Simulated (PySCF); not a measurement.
# How methods differ on the ionisation energy of Fm⁶³⁺

Fm⁶³⁺ [Kr] 4d1 (2D) → Fm⁶⁴⁺ [Kr] (1S), as a difference of total energies. All numbers are calculated (PySCF 2.14, scalar relativity by spin-free X2C-1e, in an even-tempered Gaussian basis (18 s from 10 bohr⁻², ratio 2.5; 14 p from 13 bohr⁻², ratio 2.5; 8 d from 13 bohr⁻², ratio 2.5; 4 f from 53 bohr⁻², ratio 2.7; 3 g from 80 bohr⁻², ratio 2.7)). The calculations carry no spin-orbit coupling.

```json
{"method": "UHF", "ionisation energy (eV)": "4191.1"}
{"method": "PW91", "ionisation energy (eV)": "4195.2"}
{"method": "MN15", "ionisation energy (eV)": "4199.9"}
```

Breit and QED terms and the two-electron picture change are absent.

The reference lies between the lowest fine-structure levels, while these numbers refer to the centres of the terms.

For comparison: 4245 ± 19 eV (theoretical estimate listed by NIST; NIST Atomic Spectra Database, ionization energies).
